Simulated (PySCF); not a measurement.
**Where the electron goes**

Species: BCl2Ph, C6H5BCl2.
Structure used (PBE0-D3(BJ)/def2-SVP), in Å, numbered top down from 1:
```
atom  x, y, z in Å
B1     1.2234    2.0320   -0.0203
Cl2    2.0397    2.6282    1.4178
Cl3    1.3569    3.0046   -1.4781
C4     0.4251    0.7066   -0.0048
C5     0.3542   -0.0820    1.1587
C6    -0.3609   -1.2748    1.1739
C7    -1.0241   -1.7018    0.0227
C8    -0.9692   -0.9353   -1.1421
C9    -0.2504    0.2553   -1.1542
H10    0.8726    0.2526    2.0605
H11   -0.4034   -1.8757    2.0853
H12   -1.5874   -2.6385    0.0333
H13   -1.4891   -1.2697   -2.0429
H14   -0.2068    0.8546   -2.0667
```

The calculation used PySCF, TDDFT wB97X-D/def2-SVPD, vertical, gas phase, core orbitals frozen in the response.

Frontier orbitals with the atoms that hold most of them (Löwdin shares over 4%, at most four atoms; ? is withheld):

```
orbital  ε (eV)                             atoms
 LUMO+2    1.58   B1 51%, Cl2 12%, Cl3 12%, C5 4%
 LUMO+1    1.10    C9 18%, C6 18%, C5 18%, C8 18%
   LUMO       ?    B1 26%, C4 13%, C7 12%, Cl3 9%
   HOMO   -9.52                                 ?
 HOMO-1   -9.59                                 ?
 HOMO-2  -10.85                  Cl2 45%, Cl3 45%
 HOMO-3  -11.15  Cl3 28%, Cl2 28%, C4 14%, B1 14%
```

Problem. Which atoms hold the HOMO, and with what shares?

Solution. C6 (bonded to 2 C and H) 20%; C8 (bonded to 2 C and H) 20%; C9 (bonded to 2 C and H) 20%; C5 (bonded to 2 C and H) 20%.

Problem. Which atoms hold the HOMO-1, and with what shares?

Solution. C4 (bonded to B and 2 C) 25%; C7 (bonded to 2 C and H) 22%; C8 (bonded to 2 C and H) 10%; C6 (bonded to 2 C and H) 10%.

Problem. What is the LUMO energy, and the HOMO–LUMO gap?

Solution. ε(LUMO) = -0.49 eV; the gap is 9.03 eV (0.3319 hartree).

Problem. How does S1 compare with the orbital gap of 9.03 eV?

Solution. S1 is at 4.83 eV (f = 0.021), 4.20 eV below the gap, made of HOMO→LUMO (84%), HOMO-1→LUMO+1 (14%). Without the coupling terms of the response equations the lowest excitation would equal the gap.

Problem. One configuration dominates each of S1, S2, S3 and S6. Which, and how do the shares of the two leading atoms of either orbital change from the occupied to the empty one?

Solution. 
- S1 (4.83 eV, f 0.021), HOMO→LUMO (84%): C6 20% → at most 10%, C8 20% → at most 10%, B1 at most 19% → 26%, C4 at most 19% → 13%
- S2 (5.22 eV, f 0.337), HOMO-1→LUMO (93%): C4 25% → 13%, C7 22% → 12%, B1 at most 10% → 26%
- S3 (5.78 eV, f 0.0001), HOMO-2→LUMO (93%): Cl2 45% → at most 10%, Cl3 45% → 9%, B1 at most 4% → 26%, C4 at most 4% → 13%
- S6 (6.70 eV, f 0.485), HOMO→LUMO+1 (86%): C6 20% → 18%, C8 20% → 18%, C9 20% → 18%

Time: 6.6 min (with the writing of density and orbital grids); peak memory 1.3 GiB. Hardware: Intel Xeon at 2.50 GHz, one thread, no GPU (shared host).

One conformer stands for the species.
